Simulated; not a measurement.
Relaxing a trial structure of CH3CuGeSi

The starting geometry of this gas-phase singlet was optimised with GFN2-xTB.

```yaml
atoms:
  - { symbol: C, position_ang: [-1.0180, -0.8848, -0.3361] }
  - { symbol: Cu, position_ang: [-0.2653, 0.8145, -1.0127] }
  - { symbol: Ge, position_ang: [-1.5447, 0.2613, 1.2628] }
  - { symbol: Si, position_ang: [0.2540, -1.8886, 0.4413] }
  - { symbol: H, position_ang: [-1.8190, -1.2698, -0.9696] }
  - { symbol: H, position_ang: [0.1282, 2.1922, -1.3449] }
  - { symbol: H, position_ang: [-0.0809, 0.0344, 2.0547] }
```

Problem. Predict what becomes of its bonds when it is optimised with r2SCAN-D4/def2-SVP.

Solution. New bonds form, giving a structure with H7 bridging Ge3 and Si4, given below by its coordinates. Contacts that close: Cu2–Si4 (3.11 → 2.77 Å), Si4–H7 (2.53 → 1.71 Å).

The energy falls by 0.71 eV over 12 steps:

| step | E − E(last) (eV) |
| --- | --- |
| 1 | 0.708 |
| 2 | 0.316 |
| 3 | 0.067 |
| 5 | 0.035 |
| 6 | 0.002 |
| 7 | 0.002 |
| 8 | 0.000 |
| 10 | 0.000 |
| 11 | 0.000 |
| 12 | 0.000 |

Final geometry (Å):

```xyz
7

C    -1.1883   -0.9438   -0.2416
Cu   -0.2310    0.7374   -0.9008
Ge   -1.5224    0.4281    1.1163
Si    0.2718   -1.5232    0.6166
H    -1.8220   -1.3748   -1.0247
H     0.1228    2.1809   -1.2014
H     0.0235   -0.2454    1.7311
```

Frequencies at the end are all real (lowest 93 cm⁻¹). Run with an electronic-structure code, 21 s on 2 threads of Intel(R) Xeon(R) 6975P-C (Granite Rapids), with other jobs on the host.
